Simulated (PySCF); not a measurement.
Spectrum to structure. Level of theory: PySCF 2.14.0, density-fitted response routines, TDDFT CAM-B3LYP/def2-SVPD, vertical, gas phase, core orbitals frozen in the response. Geometries: GFN2-xTB, one conformer each.

```
state  ν̃ (cm⁻¹)       f  main configurations (H = HOMO, L = LUMO)
   S1      59380   0.151                    H→L (67%), H-1→L (28%)
   S2      61790   0.019                  H→L+1 (52%), H→L+2 (26%)
   S3      62290   0.240                    H-1→L (59%), H→L (23%)
   S4      63290   0.062                H-1→L+1 (59%), H→L+2 (17%)
   S5      67020   0.037   H→L+4 (57%), H-1→L+3 (11%), H→L+3 (10%)
   S6      67050  0.0093                  H→L+3 (42%), H→L+4 (15%)
   S7      67930  0.0048                  H-3→L (64%), H→L+4 (12%)
   S8      68450   0.031   H→L+2 (27%), H-1→L+2 (13%), H→L+3 (13%)
```

Triplets computed (Tamm–Dancoff): 4.52, 7.27, 7.48 eV.

Question: Which structure fits? All have the formula C5H8F2O.
A. `CC[C@@](C)(F)C(=O)F`
B. `C[C@@]1(F)CC[C@H](F)O1`
C. `C(F)(F)/C=C\COC`
D. `C=C[C@H](OC)C(F)F`

Answer: D. Its S1 lies at 7.36 eV; the nearest of the others has S1 at 6.67 eV. S1 is HOMO→LUMO (67%), HOMO-1→LUMO (28%). Löwdin shares by element: HOMO carbon 65% or more, oxygen 10% (atoms not listed hold the other 25%); LUMO carbon 62% or more, hydrogen 12% or more (atoms not listed hold the other 25%). At the same level the other candidates give, for their lowest levels:
- `COC/C=C\C(F)F`: 6.67 eV (f 0.102); 7.26 eV (f 0.043); 7.40 eV (f 0.241); 7.64 eV (f 0.034); 7.82 eV (f 0.051); T1 4.23 eV; HOMO -9.08, LUMO 0.51 eV
- `CC[C@@](C)(F)C(=O)F`: 5.98 eV (f 0.003); 8.11 eV (f 0.046); 8.37 eV (f 0.013); 8.76 eV (f 0.016); 9.01 eV (f 0.004); T1 5.41 eV; HOMO -10.63, LUMO 0.31 eV
- `C[C@@]1(F)CC[C@H](F)O1`: 9.01 eV (f 0.013); 9.17 eV (f 0.017); 9.25 eV (f 0.018); 9.57 eV (f 0.006); 9.83 eV (f 0.004); T1 8.83 eV; HOMO -10.81, LUMO 1.13 eV

The values belong to the conformer `[CH2:1]=[CH:2][C@H:3]([O:4][CH3:5])[CH:6]([F:7])[F:8]`: C1–C2–C3–O4 0°, C2–C3–O4–C5 160°, C2–C3–C6–F7 -163°.

Timing: 4 timed runs behind this (TDDFT CAM-B3LYP/def2-SVPD; inputs of 16 atoms) needed 26 s to 1.8 min of wall time each, on one thread of various AMD EPYC and Arm Neoverse processors (where recorded). Some hosts were shared, so the times are rough.
